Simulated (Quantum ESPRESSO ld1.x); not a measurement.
Ra4+, 84 electrons, occupied as [Hg] 6p4. Method: scalar-relativistic Kohn-Sham, PBE, spin-unpolarised, spherical densities, point nucleus; computed with ld1.x of Quantum ESPRESSO 7.5.

Normalised radial functions P(r) = r R(r), r in bohr:

| r | 5s | 5p |
|---|---|---|
| 0.0006586 | 0.0947 | 0.0022 |
| 0.0008855 | 0.1159 | 0.0035 |
| 0.001191 | 0.1406 | 0.0056 |
| 0.001601 | 0.1685 | 0.0091 |
| 0.002152 | 0.1985 | 0.0146 |
| 0.00287 | 0.2275 | 0.0230 |
| 0.003859 | 0.2531 | 0.0366 |
| 0.005188 | 0.2674 | 0.0577 |
| 0.006976 | 0.2603 | 0.0892 |
| 0.009378 | 0.2189 | 0.1346 |
| 0.01251 | 0.1335 | 0.1938 |
| 0.01682 | -0.0062 | 0.2668 |
| 0.02261 | -0.1836 | 0.3378 |
| 0.0304 | -0.3474 | 0.3741 |
| 0.04087 | -0.4038 | 0.3241 |
| 0.05451 | -0.2584 | 0.1450 |
| 0.07329 | 0.1081 | -0.1645 |
| 0.09854 | 0.4954 | -0.4601 |
| 0.1325 | 0.5179 | -0.4751 |
| 0.1767 | -0.0113 | -0.0564 |
| 0.2376 | -0.7020 | 0.5614 |
| 0.3194 | -0.6874 | 0.7115 |
| 0.4294 | 0.2604 | 0.0362 |
| 0.5773 | 1.2427 | -0.9323 |
| 0.77 | 1.3591 | -1.3245 |
| 1.035 | 0.7850 | -0.9758 |
| 1.392 | 0.2512 | -0.4187 |
| 1.871 | 0.0420 | -0.1023 |
| 2.516 | 0.0031 | -0.0127 |
| 3.356 | 0.0001 | -0.0007 |
| 4.512 | 0.0000 | 0.0000 |
| 6.066 | 0.0000 | 0.0000 |

5s: eigenvalue -279.90 eV, 4 radial nodes at r = 0.0166, 0.0679, 0.176, 0.402 bohr, <r> = 0.731 bohr, 90 % of the charge inside 1.03 bohr. 5p: eigenvalue -196.97 eV, 3 radial nodes at r = 0.0633, 0.182, 0.434 bohr, <r> = 0.825 bohr, 90 % of the charge inside 1.18 bohr.

Cost: the calculation behind this took 1.2 s on one thread (processor not recorded).
